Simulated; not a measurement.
`[CH3][Al]([CH3])[CH2]O` + H–F → `[CH3][Al]([CH3])[F]` + CH₃OH at 400 K and 1 bar (ligand exchange at the Al–C bond).

Isolated molecules relaxed with PBE0-D4/def2-TZVP; ΔE leaves out vibrations. CBS: MP2 limit from def2 TZ/QZ plus the TZ coupled-cluster correction, frozen cores. This one scheme is used for every species. One conformer a species, not always the lowest.

| species | CCSD(T)/CBS energy (Eh) | H − E (kJ/mol) | S (J/(mol·K)) |
| --- | --- | --- | --- |
| `[CH3][Al]([CH3])[CH2]O` | -436.76167 | 335.5 | 450.1 |
| H–F | -100.39570 | 36.5 | 182.2 |
| `[CH3][Al]([CH3])[F]` | -421.62460 | 225.1 | 395.0 |
| CH₃OH | -115.61712 | 151.2 | 252.6 |

H − E and S are ideal-gas, rigid-rotor, harmonic terms from PBE0-D4/def2-TZVP, for one conformer and one mirror image of each species. 1 Eh = 2625.50 kJ/mol, R = 8.31446 J/(mol·K).

Question: By hand: ΔE, ΔH, ΔS and ΔG.

Answer: ΔE = (-421.62460) + (-115.61712) − (-436.76167) − (-100.39570) = -0.08435 Eh = -221.5 kJ/mol. Δ(H − E) = 225.1 + 151.2 − 335.5 − 36.5 = 4.3, so ΔH = -217.2 kJ/mol. ΔS = 395.0 + 252.6 − 450.1 − 182.2 = 15.3 J/(mol·K). ΔG = -217.2 − 400 × (15.3)/1000 = -223.3 kJ/mol.

Question: By hand: the equilibrium constant, and the temperature at which ΔG would vanish if ΔH and ΔS stayed fixed.

Answer: log₁₀ K = −ΔG/(RT ln 10) = 29.2. ΔH and −TΔS have one sign here, so there is no such temperature.

ΔH outweighs TΔS. A doubt of 5 kJ/mol in ΔE shifts log₁₀ K by 0.7 here. Other conformers and mirror images would add mixing entropy, several J/(mol·K) or more a flexible species. Modes under 60 cm⁻¹, often nearly free rotors, make the harmonic entropy too high. These are equilibria of isolated gas molecules and say nothing of rates. Largest T1 diagnostic: 0.011 (customary marks: 0.02 for closed shells, 0.045 for open ones).

Wall-clock times of runs on species here (2 to 14 atoms): PBE0-D4/def2-TZVP relaxation (4 runs), 0.76 to 88 s each; PBE0-D4/def2-TZVP vibrational analysis (4 runs), 1.2 s to 4.5 min each. They ran on 2 to 4 threads of Intel Xeon Platinum 8259CL (where recorded). Some hosts were shared, so the times are rough. The program was a development build.
